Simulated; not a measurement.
Mo(CH)(OtBu)3 (C₁₃H₂₈MoO₃) was relaxed with PBE-D4 (def2-SVP) in these states: charge +1 doublet, neutral singlet. The geometries follow in no particular order.

In the def2 sets Mo takes a core potential; there is no spin–orbit coupling.

A:

Cartesian coordinates in Å:
```
Mo -0.220 0.248 0.134
C -0.707 0.658 1.838
H -1.022 0.928 2.861
O 0.934 1.555 -0.436
C 1.631 2.779 0.011
C 2.415 2.427 1.275
C 2.550 3.155 -1.152
C 0.561 3.840 0.268
H 2.964 3.316 1.643
H 1.730 2.096 2.084
H 3.153 1.626 1.075
H 3.277 2.345 -1.359
H 3.116 4.073 -0.900
H 1.964 3.350 -2.071
H -0.131 3.518 1.073
H -0.025 4.042 -0.650
H 1.039 4.787 0.588
O -1.820 0.245 -0.761
C -2.808 -0.459 -1.585
C -4.105 0.343 -1.422
C -2.280 -0.407 -3.025
C -2.931 -1.887 -1.055
H -4.897 -0.129 -2.036
H -4.436 0.347 -0.366
H -3.970 1.388 -1.764
H -2.139 0.639 -3.359
H -3.013 -0.892 -3.699
H -1.318 -0.952 -3.115
H -3.256 -1.889 0.004
H -1.966 -2.429 -1.141
H -3.685 -2.443 -1.646
O 0.700 -1.332 0.206
C 1.253 -2.347 1.128
C 2.100 -1.607 2.164
C 0.064 -3.071 1.763
C 2.096 -3.271 0.247
H 2.549 -2.331 2.873
H 2.922 -1.045 1.678
H 1.476 -0.901 2.752
H -0.569 -2.364 2.336
H 0.428 -3.850 2.461
H -0.556 -3.568 0.990
H 2.912 -2.708 -0.248
H 1.472 -3.753 -0.531
H 2.550 -4.068 0.868
```

B:

```xyz
45

Mo    0.1540    0.1005    0.2291
C    -0.7537   -0.5971   -1.0894
H    -1.3275   -1.0378   -1.9224
O     1.2308   -1.2723    0.9361
C     1.4838   -2.6744    0.6995
C     2.0109   -2.8466   -0.7301
C     2.5412   -3.0834    1.7336
C     0.1773   -3.4506    0.9051
H     2.2419   -3.9101   -0.9435
H     1.2523   -2.4958   -1.4585
H     2.9351   -2.2514   -0.8742
H     3.4627   -2.4829    1.5994
H     2.8018   -4.1563    1.6297
H     2.1623   -2.9111    2.7605
H    -0.5889   -3.0998    0.1845
H    -0.2087   -3.2895    1.9320
H     0.3326   -4.5386    0.7558
O    -1.1024    0.7297    1.4816
C    -2.5366    0.8348    1.6131
C    -3.1511   -0.5666    1.5185
C    -2.7803    1.4542    2.9958
C    -3.0619    1.7465    0.4968
H    -4.2535   -0.5244    1.6318
H    -2.9133   -1.0204    0.5354
H    -2.7415   -1.2220    2.3136
H    -2.3572    0.8047    3.7878
H    -3.8653    1.5810    3.1866
H    -2.2922    2.4467    3.0645
H    -2.8348    1.3033   -0.4939
H    -2.5773    2.7422    0.5536
H    -4.1591    1.8860    0.5786
O     1.1809    1.4990   -0.5014
C     1.4100    2.1055   -1.7921
C     1.9920    1.0463   -2.7361
C     0.0797    2.6510   -2.3251
C     2.4139    3.2388   -1.5432
H     2.2083    1.4783   -3.7343
H     2.9342    0.6356   -2.3205
H     1.2718    0.2125   -2.8597
H    -0.6471    1.8232   -2.4487
H     0.2188    3.1496   -3.3058
H    -0.3474    3.3875   -1.6148
H     3.3531    2.8341   -1.1167
H     1.9956    3.9722   -0.8256
H     2.6549    3.7679   -2.4874
```

Judge from the bond lengths which geometry belongs to which state (an estimate).

A is the charge +1 doublet (Mo1–C2 1.819 Å, Mo1–O32 1.830 Å, Mo1–O4 1.833 Å); B is the neutral singlet (Mo1–C2 1.746 Å, Mo1–O32 1.883 Å, Mo1–O4 1.883 Å).

The restricted singlet is unstable towards broken spin symmetry in Hartree–Fock (as tested in another run); at PBE-D4/def2-SVP this wasn't settled.

Of two timed runs behind this (PBE-D4/def2-SVP relaxation; inputs of 45 atoms), the shorter took 40 s of wall time and the longer 1.9 min, on one NVIDIA H100 GPU, with 2 threads of AMD EPYC 7R13. Launch command: `dft run in.yaml --threads 2 --pin off --events-out ev --progress --plain --max-ram 32768MiB --backend cuda --devices 0, --max-vram 18GiB`. The hosts and some GPUs were shared, so the times are rough. The program was a development build.
